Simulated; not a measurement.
The same molecule with X = O, S, Te. PBE0-D4/def2-TZVP geometries, multiplicity 1. Each molecule was computed in one conformer, which needn't be the lowest.

Elements past krypton have def2 core potentials.

| X | molecule | mean X–C bond length / Å | mean X–H bond length / Å | HOMO–LUMO gap (ωB97M-V/def2-TZVPP) / eV | size of the dipole moment (B3LYP/def2-TZVPP) / D | LUMO energy (ωB97M-V/def2-TZVPP) / eV |
| --- | --- | --- | --- | --- | --- | --- |
| O | `OC[SiH2][SiH3]` | 1.420 | 0.960 | 11.36 | 1.13 | 1.64 |
| S | `[SiH3][SiH2]CS` | 1.813 | 1.343 | 10.35 | 0.96 | 1.37 |

**Question.** Give the row for X = Te, `[SiH3][SiH2]C[TeH]`. (An estimate is asked.)

**Answer.** The program gave:
```csv
X,molecule,mean X–C bond length / Å,mean X–H bond length / Å,HOMO–LUMO gap (ωB97M-V/def2-TZVPP) / eV,size of the dipole moment (B3LYP/def2-TZVPP) / D,LUMO energy (ωB97M-V/def2-TZVPP) / eV
Te,`[SiH3][SiH2]C[TeH]`,2.148,1.659,9.20,0.87,0.80
```

From O to Te the mean X–C bond length rises at each step, by 0.728 Å in all; the mean X–H bond length rises at each step, by 0.699 Å in all; the HOMO–LUMO gap (ωB97M-V/def2-TZVPP) falls at each step, by 2.16 eV in all; the LUMO energy (ωB97M-V/def2-TZVPP) falls at each step, by 0.84 eV in all. Bonds lengthen as the atom grows down the group. Dipoles are sizes alone, and their direction can turn along the series.

B3LYP here is the variant with VWN-RPA as its local correlation; programs differ in this.

Spin–orbit coupling is left out; it splits and shifts lone-pair levels of the heavy atoms by tenths of an eV.

Positive LUMOs are unbound, so they and the gaps depend on the basis.

Wall-clock times of runs on species here (12 atoms): PBE0-D4/def2-TZVPP single point (3 runs), 2 to 3.9 s each; wB97M-V/def2-TZVPP single point (3 runs), 6.5 to 13 s each; PBE0-D4/def2-TZVP relaxation (3 runs), 14 to 35 s each. They ran on 4 threads of various AMD EPYC, Arm Neoverse and Intel Xeon processors. The hosts were shared, and the program was a development build.
